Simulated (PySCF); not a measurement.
PySCF 2.14 output of an unrestricted r2SCAN calculation on a single atom or ion in aug-cc-pVQZ-PP with ECP60MDF (7s7p5d3f2g, 92 functions), with scalar relativity through the core potential:

```
SCF conv_tol = 1e-09
number electrons alpha = 14  beta = 12
    J. W. Furness, A. D. Kaplan, J. Ning, J. P. Perdew, and J. Sun.,  J. Phys. Chem. Lett. 11, 8208-8215 (2020)
    J. W. Furness, A. D. Kaplan, J. Ning, J. P. Perdew, and J. Sun.,  J. Phys. Chem. Lett. 11, 9248-9248 (2020)
    J. W. Furness, A. D. Kaplan, J. Ning, J. P. Perdew, and J. Sun.,  J. Phys. Chem. Lett. 11, 8208-8215 (2020)
    J. W. Furness, A. D. Kaplan, J. Ning, J. P. Perdew, and J. Sun.,  J. Phys. Chem. Lett. 11, 9248-9248 (2020)
cycle= 1 E= -288.530952759165  delta_E= -0.00896  |g|= 0.0269  |ddm|= 0.903
cycle= 2 E= -288.531322473649  delta_E= -0.00037  |g|= 0.0176  |ddm|= 0.126
cycle= 3 E= -288.531432737825  delta_E= -0.00011  |g|= 0.00313  |ddm|= 0.0777
cycle= 4 E= -288.531448542514  delta_E= -1.58e-05  |g|= 0.00107  |ddm|= 0.0338
cycle= 5 E= -288.531453417737  delta_E= -4.88e-06  |g|= 0.000328  |ddm|= 0.0198
cycle= 6 E= -288.531453965398  delta_E= -5.48e-07  |g|= 2.26e-05  |ddm|= 0.00612
cycle= 7 E= -288.531453967392  delta_E= -1.99e-09  |g|= 4.78e-06  |ddm|= 0.000895
cycle= 8 E= -288.531453967493  delta_E= -1.01e-10  |g|= 7.32e-07  |ddm|= 0.000232
converged SCF energy = -288.531453967493  <S^2> = 2.0051958  2S+1 = 3.0034619
```

The run itself started from symmetry-adapted Hartree-Fock orbitals and held the occupation by maximum overlap, on a logarithmic radial grid, so the iterations belong to that start.

Question: Which element, charge and spin multiplicity is this?

Answer: Rn (radon, neutral), multiplicity 3; the state was [Xe] 4f14 5d10 6s2 6p5 7s1, high-spin 3P determinant (an excited configuration).

Energies and moments cover only the electrons outside the core potential. Spin-orbit coupling, absent here, splits the open shell strongly. The outer electron is Rydberg-like, and this basis confines it to a smaller radius and binds it less than a complete one would.
